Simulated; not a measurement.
Start from `N[Si](N)(F)CF` and change one atom or group to get `C=N[Si](N)(N)F`.

PBE0-D4/def2-TZVP geometries, multiplicity 1. Each molecule was computed in one conformer, which needn't be the lowest.

| property | `N[Si](N)(F)CF` |
| --- | --- |
| HOMO–LUMO gap (B3LYP/def2-TZVPP) / eV | 7.88 |
| HOMO energy (ωB97M-V/def2-TZVPP) / eV | -10.03 |
| size of the dipole moment (PBE/def2-TZVPP) / D | 2.62 |
| HOMO–LUMO gap (ωB97M-V/def2-TZVPP) / eV | 12.22 |
| LUMO energy (ωB97M-V/def2-TZVPP) / eV | 2.19 |
| HOMO–LUMO gap (PBE/def2-TZVPP) / eV | 6.16 |

Problem. What does the change do to each property? (Estimate.)

Solution. The program gave:
```tsv
property	`C=N[Si](N)(N)F`	shift
HOMO–LUMO gap (B3LYP/def2-TZVPP) / eV	5.71	-2.17
HOMO energy (ωB97M-V/def2-TZVPP) / eV	-9.33	0.70
size of the dipole moment (PBE/def2-TZVPP) / D	0.60	-2.02
HOMO–LUMO gap (ωB97M-V/def2-TZVPP) / eV	10.78	-1.44
LUMO energy (ωB97M-V/def2-TZVPP) / eV	1.46	-0.73
HOMO–LUMO gap (PBE/def2-TZVPP) / eV	3.62	-2.54
```

With PBE0 the HOMO rises by 0.69 eV and the LUMO falls by 1.60 eV, so the gap narrows by about 2.29 eV. PBE moves the HOMO by 0.67 eV and ωB97M-V by 0.70 eV. Dipoles are sizes alone; their direction can turn.

B3LYP here is the variant with VWN-RPA as its local correlation; programs differ in this.

Positive LUMOs are unbound, so they and the gaps depend on the basis.

Wall times of runs on species here (12 atoms): PBE0-D4/def2-TZVPP single point (2 runs), 2.9 to 14 s each; B97M-V/def2-TZVPP single point, 18 s; PBE0-D4/def2-TZVP relaxation (2 runs), 48 s to 2.9 min each; PBE0-D4/def2-TZVP vibrational analysis, 5.9 min. They ran on 4 threads of various Arm Neoverse and Intel Xeon processors. The hosts were shared, so the times are rough. The program was a development build.
